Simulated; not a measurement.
Values are calculated unless marked as measured or tabulated.
Neutral cerium, configuration [Xe] 4f1 5d1 6s2. Level of theory: non-relativistic Kohn-Sham, revPBE, spin-polarised, spherical densities, point nucleus; open shells are filled with parallel spins first (spin-orbit coupling, left out, can overturn this in heavy ions); relativity is left out, which matters for an element this heavy (a radial shooting solver on a logarithmic mesh with Libxc functionals).

Local quantities along the radius. ELF = 1/(1 + alpha^2) is the electron localisation function; alpha = (tau - tau_W)/tau_unif compares the Pauli kinetic energy density with that of the uniform gas (summed over spins); s = |grad rho|/(2 (3 pi^2)^(1/3) rho^(4/3)) is the reduced gradient.

| r (bohr) | ELF | alpha | s |
|---|---|---|---|
| 0.001187 | 1.000 | 0.02143 | 0.3796 |
| 0.001382 | 1.000 | 0.02209 | 0.3824 |
| 0.001609 | 0.999 | 0.02288 | 0.3858 |
| 0.001888 | 0.999 | 0.02390 | 0.3899 |
| 0.002198 | 0.999 | 0.02508 | 0.3945 |
| 0.002579 | 0.999 | 0.02663 | 0.4002 |
| 0.003003 | 0.999 | 0.02845 | 0.4067 |
| 0.003496 | 0.999 | 0.03074 | 0.4143 |
| 0.004102 | 0.999 | 0.03381 | 0.4238 |
| 0.004776 | 0.999 | 0.03759 | 0.4345 |
| 0.00556 | 0.998 | 0.04253 | 0.4472 |
| 0.006524 | 0.998 | 0.04951 | 0.4632 |
| 0.007595 | 0.997 | 0.05862 | 0.4812 |
| 0.008842 | 0.995 | 0.07132 | 0.5026 |
| 0.01038 | 0.992 | 0.09070 | 0.5294 |
| 0.01208 | 0.986 | 0.1182 | 0.5592 |
| 0.01418 | 0.974 | 0.1629 | 0.5952 |
| 0.0165 | 0.950 | 0.2303 | 0.6328 |
| 0.01921 | 0.897 | 0.3380 | 0.6703 |
| 0.02255 | 0.787 | 0.5209 | 0.7006 |
| 0.02625 | 0.619 | 0.7837 | 0.7047 |
| 0.03056 | 0.445 | 1.116 | 0.6626 |
| 0.03586 | 0.336 | 1.406 | 0.5552 |
| 0.04174 | 0.327 | 1.433 | 0.4205 |
| 0.0486 | 0.409 | 1.203 | 0.3143 |
| 0.05703 | 0.556 | 0.8930 | 0.2747 |
| 0.06639 | 0.679 | 0.6878 | 0.2986 |
| 0.07791 | 0.734 | 0.6016 | 0.3611 |
| 0.0907 | 0.705 | 0.6466 | 0.4317 |
| 0.1056 | 0.586 | 0.8398 | 0.4831 |
| 0.1239 | 0.416 | 1.184 | 0.4647 |
| 0.1442 | 0.345 | 1.378 | 0.3553 |
| 0.1679 | 0.420 | 1.174 | 0.2455 |
| 0.1971 | 0.601 | 0.8155 | 0.2363 |
| 0.2294 | 0.726 | 0.6139 | 0.3197 |
| 0.2692 | 0.744 | 0.5870 | 0.4645 |
| 0.3134 | 0.602 | 0.8137 | 0.6202 |
| 0.3649 | 0.303 | 1.516 | 0.6621 |
| 0.4282 | 0.201 | 1.992 | 0.3792 |
| 0.4985 | 0.416 | 1.186 | 0.1686 |
| 0.5803 | 0.698 | 0.6583 | 0.2298 |
| 0.681 | 0.768 | 0.5490 | 0.3975 |
| 0.7928 | 0.681 | 0.6840 | 0.5798 |
| 0.9229 | 0.449 | 1.107 | 0.7270 |
| 1.083 | 0.253 | 1.717 | 0.6890 |
| 1.261 | 0.305 | 1.509 | 0.4978 |
| 1.48 | 0.575 | 0.8599 | 0.4601 |
| 1.723 | 0.730 | 0.6075 | 0.5962 |
| 2.005 | 0.690 | 0.6697 | 0.8140 |
| 2.353 | 0.455 | 1.094 | 1.066 |
| 2.74 | 0.211 | 1.934 | 1.190 |
| 3.189 | 0.141 | 2.472 | 1.058 |
| 3.743 | 0.251 | 1.728 | 0.8777 |
| 4.357 | 0.550 | 0.9048 | 0.9624 |
| 5.072 | 0.789 | 0.5172 | 1.298 |
| 5.952 | 0.873 | 0.3821 | 1.896 |
| 6.929 | 0.878 | 0.3724 | 2.756 |
| 8.132 | 0.833 | 0.4470 | 4.254 |
| 9.467 | 0.714 | 0.6334 | 6.949 |
| 11.02 | 0.460 | 1.083 | 12.47 |
| 12.93 | 0.149 | 2.394 | 25.64 |

On this mesh the ELF has minima near r = 0.042, 0.14, 0.43, 1.1, 3.2 bohr, which separate the shells, and maxima near 0.078 (0.73), 0.27 (0.74), 0.68 (0.77), 1.7 (0.73), 6.9 (0.88).

Time and hardware: the calculation behind this took 0.23 s of wall time on one thread of Intel Xeon Platinum 8375C. The host was shared with other jobs, which can slow a run.
